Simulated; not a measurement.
The gradient vanishes at this geometry of [TaH6]− (point group D2d).

```xyz
7

Ta     0.0000     0.0000     0.0000
H      0.7714     0.0000     1.6329
H      0.7714     0.0000    -1.6329
H      1.8898     0.0000     0.0000
H     -0.7714     1.6329     0.0000
H     -1.8898     0.0000     0.0000
H     -0.7714    -1.6329     0.0000
```
Charge -1, spin multiplicity 1.

A frequency calculation with PBE-D3(BJ)/def2-TZVPD with def2 ECPs, restricted follows. What does it show?

Saddle of order 2, 500i, 500i cm⁻¹. Vibrational wavenumbers (cm⁻¹): 500i, 500i, 294, 294, 602, 699 (the lowest ones). The lowest imaginary mode moves mainly H6, H5, H7. Stepping along the imaginary modes and relaxing lowers the energy by 0.46 eV: the bonds are kept, in a shape that is trigonal prismatic (that point against this one: H–Ta 1.83 against 1.81/1.89 Å; sorted bond angles differing by up to 47°), and the point group is then D3h (first-order saddle, 532i cm⁻¹). Further pushes lead 0.218 eV lower still, to a minimum (same bonds, six-coordinate with largest angles of 127° and 127°; C3v). The finite-difference Hessian keeps the D3 coordination weights fixed. Spin–orbit coupling is left out, which matters for heavy atoms.
